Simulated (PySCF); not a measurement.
B(Br)(Et)(Vi), SMILES C=CB(Br)CC (PBE0/def2-SVP optimised geometry):

```
14

B      0.385    -0.494     0.000
Br     2.317    -0.494     0.000
C     -0.396     0.870     0.000
C      0.385     2.176    -0.009
H     -1.074     0.833     0.875
H     -1.087     0.829    -0.865
H      1.031     2.253    -0.896
H      1.042     2.258     0.870
H     -0.286     3.049    -0.007
C     -0.296    -1.891     0.002
C     -1.629    -2.058     0.004
H      0.332    -2.790     0.001
H     -2.095    -3.049     0.006
H     -2.317    -1.206     0.005
```

Level of theory: PBE0/def2-TZVP (PySCF 2.14.0).

Q: What are the frontier orbital energies and the dipole moment?

A: HOMO-2 -8.91 eV, HOMO-1 -8.12 eV, HOMO -7.90 eV, LUMO -1.95 eV, LUMO+1 0.93 eV; dipole moment 2.13 D.

On the same geometry PBE/def2-TZVP run with PySCF gives HOMO-2 -7.63 eV, HOMO-1 -7.01 eV, HOMO -6.61 eV, LUMO -2.85 eV, LUMO+1 0.16 eV; dipole moment 1.96 D.

Meta-Löwdin charges at PBE0/def2-TZVP: B1 0.16, Br2 -0.10, C3 -0.31, C4 -0.33, H5 0.13, H6 0.13, H7 0.11, H8 0.12, H9 0.11, C10 -0.21, C11 -0.18, H12 0.13, H13 0.13, H14 0.12.
